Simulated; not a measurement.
All-electron atom: F II in [He] 2s2 2p4. Calculated with a radial shooting solver on a logarithmic mesh with Libxc functionals: Dirac Kohn-Sham, B86b exchange with PBE correlation, spin-unpolarised, spherical densities, point nucleus; open shells fill j = l - 1/2 first.

Unscreened Slater integrals over Kohn-Sham orbitals (eV). Large and small components are both included.

integral,value
"F0(2p3/2,2p3/2)",25.645
"F2(2p3/2,2p3/2)",11.538
"F0(2p3/2,2p1/2)",25.668
"G2(2p3/2,2p1/2)",11.544
"F0(2p3/2,2s1/2)",25.598
"G1(2p3/2,2s1/2)",15.508
"F0(2p3/2,1s1/2)",36.896
"G1(2p3/2,1s1/2)",4.1477
"F0(2p1/2,2p1/2)",25.692
"F0(2p1/2,2s1/2)",25.619
"G1(2p1/2,2s1/2)",15.514
"F0(2p1/2,1s1/2)",36.970
"G1(2p1/2,1s1/2)",4.1628
"F0(2s1/2,2s1/2)",25.749
"F0(2s1/2,1s1/2)",36.587
"G0(2s1/2,1s1/2)",2.7289
"F0(1s1/2,1s1/2)",145.51

Timing: the run behind this needed 0.07 s of wall time on one thread (processor not recorded).
